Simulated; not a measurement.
The nuclear charge of neutral bohrium is varied continuously with 107 electrons held in [Rn] 5f14 6d5 7s2. All-electron calculation, scalar-relativistic Kohn-Sham, PBEsol, spin-polarised, spherical densities, point nucleus; open shells are filled with parallel spins first (spin-orbit coupling, left out, can overturn this in heavy ions). Program: a radial shooting solver on a logarithmic mesh with Libxc functionals. By the Hellmann-Feynman theorem dE/dZ = E(electron-nucleus)/Z, the electronic potential at the nucleus. The scalar-relativistic energy here is not variational (the density holds large components alone), so the two differ by a part that grows with Z.

Z      E (hartree)  E(electron-nucleus)/Z (hartree)  HOMO  e(HOMO) (eV)  <r> HOMO (bohr)
106.8  -41351.2852                         -1020.28    6d        -3.587            2.240
106.9  -41455.4682                         -1022.22    6d        -4.425            2.207
107    -41559.8561                         -1024.17    6d        -5.291            2.175
107.1  -41664.4493                         -1026.13    6d        -6.183            2.145
107.2  -41769.2482                         -1028.08    6d        -7.100            2.117
107.3  -41874.2534                         -1030.05    6d        -8.040            2.091
107.4  -41979.4653                         -1032.01    6d        -9.004            2.066
107.5  -42084.8845                         -1033.98    7s        -9.890            2.806
107.6  -42190.5114                         -1035.96    7s       -10.741            2.774
107.7  -42296.3467                         -1037.94    7s       -11.609            2.743
107.8  -42402.3908                         -1039.92    7s       -12.494            2.713
107.9  -42508.6444                         -1041.91    7s       -13.394            2.685
108    -42615.1078                         -1043.91    7s       -14.311            2.657

The central difference of E at Z = 107 is -1044.905 hartree, to compare with the third column; the second derivative is -20.5 hartree.

Run times: 13 timed runs behind this took 0.41 to 0.45 s of wall time each (median 0.43 s), on one thread (processor not recorded).
